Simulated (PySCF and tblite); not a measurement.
Results of a calculation; reference values are marked as such.
4 regioisomers of C7H12Si:

| isomer | SMILES |
| --- | --- |
| A | [SiH3:1][C@H:2]1[C@H:3]2[CH:4]=[CH:5][C@@H:6]1[CH2:7][CH2:8]2 |
| B | [SiH3:1][C@H:2]1[CH2:3][C@H:4]2[CH:5]=[CH:6][C@@H:7]1[CH2:8]2 |
| C | [SiH3:1][C:2]1=[CH:3][C@H:4]2[CH2:5][CH2:6][C@@H:7]1[CH2:8]2 |
| D | [SiH3:1][C@:2]12[CH:3]=[CH:4][C@H:5]([CH2:6][CH2:7]1)[CH2:8]2 |

Protocol: conformer search, at most 2 conformers an isomer, GFN2-xTB geometries, energies B3LYP/def2-SVP (IEF-PCM, acetonitrile) (D3(BJ) added where defined), GIAO shieldings mPW1PW91/pcSseg-1 (IEF-PCM, acetonitrile), weights at 298.15 K with GFN2-xTB thermal terms. Programs: PySCF with density fitting and tblite.

**Question.** What shifts does each isomer give (ppm; of two unlike H on one atom, a is the less shielded)?

**Answer.** 
A: ¹H (against TMS): 6.38 (H4/H5, 2H), 2.87 (H3/H6, 2H), 1.90 (H7a/H8a, 2H), 1.16 (H7b/H8b, 2H), 1.09 (H2, 1H). ¹³C (against TMS): 146.4 (C4/C5), 50.4 (C2), 49.2 (C3/C6), 29.7 (C7/C8). ²⁹Si (against TMS): -72.5 (Si1).

B: ¹H (against TMS): 6.47 (H5, 1H), 6.45 (H6, 1H), 2.89 (H4, 1H), 2.88 (H7, 1H), 2.14 (H3a, 1H), 1.49 (H8a, 1H), 1.47 (H2, 1H), 1.21 (H8b, 1H), 0.86 (H3b, 1H). ¹³C (against TMS): 145.9 (C5), 144.2 (C6), 55.8 (C8), 49.3 (C7), 46.9 (C4), 30.4 (C3), 20.9 (C2). ²⁹Si (against TMS): -66.7 (Si1).

C: ¹H (against TMS): 7.04 (H3, 1H), 2.89 (H4, 1H), 2.87 (H7, 1H), 1.83 (H5a, 1H), 1.80 (H6a, 1H), 1.33 (H8a, 1H), 1.18 (H8b, 1H), 1.04 (H5b, 1H), 0.97 (H6b, 1H). ¹³C (against TMS): 162.4 (C3), 147.8 (C2), 52.9 (C8), 49.8 (C7), 48.0 (C4), 28.1 (C5), 27.3 (C6). ²⁹Si (against TMS): -84.2 (Si1).

D: ¹H (against TMS): 6.60 (H4, 1H), 6.27 (H3, 1H), 2.92 (H5, 1H), 1.89 (H6a, 1H), 1.80 (H7a, 1H), 1.36 (H8a, 1H), 1.15 (H6b, 1H), 1.11 (H8b, 1H), 1.10 (H7b, 1H). ¹³C (against TMS): 146.8 (C3), 146.8 (C4), 56.6 (C8), 47.3 (C5), 38.0 (C2), 32.1 (C7), 29.4 (C6). ²⁹Si (against TMS): -66.1 (Si1). H not on carbon is left out.

Unscaled ²⁹Si shifts at such levels can be off by tens of ppm; differences between conformers or isomers are more reliable. Shifts are unscaled: against experiment ¹³C can be off by 15 ppm or more and ¹H by 0.8 ppm.

Time and hardware: the run behind this (20 atoms in its input) took 5.8 min on one thread of Arm Neoverse V1, with a peak memory of 1.2 GiB. The host was shared with other jobs, which can slow a run.
